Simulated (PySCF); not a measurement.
A survey of $^{19}$F NMR shifts

Theory: NMR shieldings at PBE0/pcSseg-1/GIAO, coordinates at the GFN2-xTB level, in PySCF (in vacuum, one computed conformer, non-relativistic, rapidly exchanging positions averaged).

Shieldings were converted by a linear fit to measured shifts: $^{19}$F (scatter 6.0 ppm rms, 7.0 ppm with the 5 outliers that the fit left out vs CFCl3, solution or neat liquid, with a term for F on sp3 carbon). A few per cent of atoms miss by over 2 rms, more outside the fitted compound classes.

**Question.** Give the $^{19}$F shifts of `C[C@@H](F)C[SiH2][SiH2]CF`, `Fc1cc(F)c(F)c(F)c1F`.

**Answer.** 
```tsv
compound	environment	δ (ppm)
[CH3:1][C@@H:2]([F:3])[CH2:4][SiH2:5][SiH2:6][CH2:7][F:8]	F3: fluorine on an sp3 carbon	-170.5
[CH3:1][C@@H:2]([F:3])[CH2:4][SiH2:5][SiH2:6][CH2:7][F:8]	F8: fluorine on an sp3 carbon	-257.7
[F:1][c:2]1[cH:3][c:4]([F:5])[c:6]([F:7])[c:8]([F:9])[c:10]1[F:11]	F1/5: aryl fluorine (×2)	-139.4
[F:1][c:2]1[cH:3][c:4]([F:5])[c:6]([F:7])[c:8]([F:9])[c:10]1[F:11]	F9: aryl fluorine	-156.2
[F:1][c:2]1[cH:3][c:4]([F:5])[c:6]([F:7])[c:8]([F:9])[c:10]1[F:11]	F7/11: aryl fluorine (×2)	-165.3
```

**Question.** Order these by $^{19}$F shift, lowest first.
A. O=C(Cl)c1ccccc1C(F)(F)F
B. CN[Si@@H]1CC[C@H](F)[SiH2]1
C. FC[Si@]1(C[SiH3])CCN1
D. C=C(F)[C@H]1CC[S@](=O)CC1

**Answer.** C (-265.2 ppm, fluorine on an sp3 carbon), B (-206.0 ppm, fluorine on an sp3 carbon), D (-97.6 ppm, vinylic fluorine), A (-59.2 ppm, fluorine of a CF3 group).

Cost: 6 timed runs behind this (PBE0/pcSseg-1 NMR shielding; inputs of 12 to 21 atoms) took 45 s to 5.8 min of wall time each (median 57 s), on one thread of various Arm Neoverse and Intel Xeon processors (where recorded). Some hosts were shared with other jobs, which can slow a run.
